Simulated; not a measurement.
Bk XX, configuration [Xe] 4f14 5d10. Method: scalar-relativistic Kohn-Sham, PBE, spin-unpolarised, spherical densities, finite nucleus; Fermi nuclear charge, rms radius 5.82 fm (estimated from 0.836 A^(1/3) + 0.57 fm); computed with a radial shooting solver on a logarithmic mesh with Libxc functionals.

Unscreened Slater integrals over Kohn-Sham orbitals (cm^-1). Empty in this configuration: 6s.

\begin{tabular}{lr}
integral & value \\ \hline
F0(5d,5d) & 267960 \\
F2(5d,5d) & 142960 \\
F4(5d,5d) & 98520 \\
F0(5d,5p) & 281720 \\
F2(5d,5p) & 149150 \\
G1(5d,5p) & 187210 \\
G3(5d,5p) & 119090 \\
F0(5d,5s) & 293520 \\
G2(5d,5s) & 133120 \\
F0(5d,4f) & 336020 \\
F2(5d,4f) & 96839 \\
F4(5d,4f) & 48191 \\
G1(5d,4f) & 27429 \\
G3(5d,4f) & 29292 \\
G5(5d,4f) & 24699 \\
F0(5d,6s) & 206970 \\
G2(5d,6s) & 36067 \\
F0(5p,5p) & 298730 \\
F2(5p,5p) & 161440 \\
F0(5p,5s) & 313780 \\
G1(5p,5s) & 206980 \\
F0(5p,4f) & 366690 \\
F2(5p,4f) & 116930 \\
G2(5p,4f) & 35382 \\
G4(5p,4f) & 32962 \\
F0(5p,6s) & 212150 \\
G1(5p,6s) & 22438 \\
F0(5s,5s) & 332630 \\
F0(5s,4f) & 400130 \\
G3(5s,4f) & 46196 \\
F0(5s,6s) & 216750 \\
G0(5s,6s) & 14079 \\
F0(4f,4f) & 623420 \\
F2(4f,4f) & 324210 \\
F4(4f,4f) & 210020 \\
F6(4f,4f) & 153150 \\
F0(4f,6s) & 235940 \\
G3(4f,6s) & 10825 \\
F0(6s,6s) & 180670 \\
\end{tabular}

Cost: the calculation behind this took 9.9 s (wall time) on one thread (processor not recorded).
